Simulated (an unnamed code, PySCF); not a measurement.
Species: hydrogen bromide with 1 H2O, sum formula H₃OBr, net charge 0, singlet state. 
Geometry from a B3LYP-D3(BJ)/def2-TZVP (unnamed code) optimisation:
SMILES: Br.O
```xyz
5

Br     0.4565     0.1202     0.6056
H     -0.4540    -0.0354    -0.5094
O     -1.5616    -0.3349    -1.9876
H     -1.9548    -1.2148    -1.9690
H     -1.0751    -0.2783    -2.8179
```
Charge 0, spin multiplicity 1.

Property: vertical ionisation energy (to the doublet state of charge +1; each state is the SCF solution reached for its spin), in eV. Valence correlation only, unless marked. UHF or UKS for open shells. No spin-orbit coupling. Frozen are the shells of the preceding noble gas and the d and f shells that filled before the atom's block. No relativistic terms. Basis-set limits of correlation are two-point, X^-3; Hartree-Fock from the larger set. [CCSD(T)-MP2]/basis is that difference in the basis named.

| level | program | vertical ionisation energy (eV) | minus last row |
|---|---|---|---|
| HF/def2-SVPD | unnamed code | 9.97 | -1.06 |
| M06-2X/def2-TZVPD | PySCF | 10.88 | -0.15 |
| wB97X-V/def2-TZVPD | unnamed code | 10.94 | -0.09 |
| B2PLYP/def2-TZVPD | unnamed code | 10.86 | -0.17 |
| MP2/aug-cc-pVDZ | unnamed code | 10.80 | -0.23 |
| CCSD(T)/aug-cc-pVDZ | unnamed code | 10.75 | -0.28 |
| RI-MP2/CBS(aug-cc-pVTZ,aug-cc-pVQZ)+[CCSD(T)-MP2]/aug-cc-pVTZ | unnamed code | 11.03 | 0.00 |

For comparison, minus the highest occupied orbital energy (PySCF): 7.42 eV at TPSSh/def2-TZVPD, 8.17 eV at PW6B95/def2-TZVPD, 9.37 eV at M06-2X/def2-TZVPD.
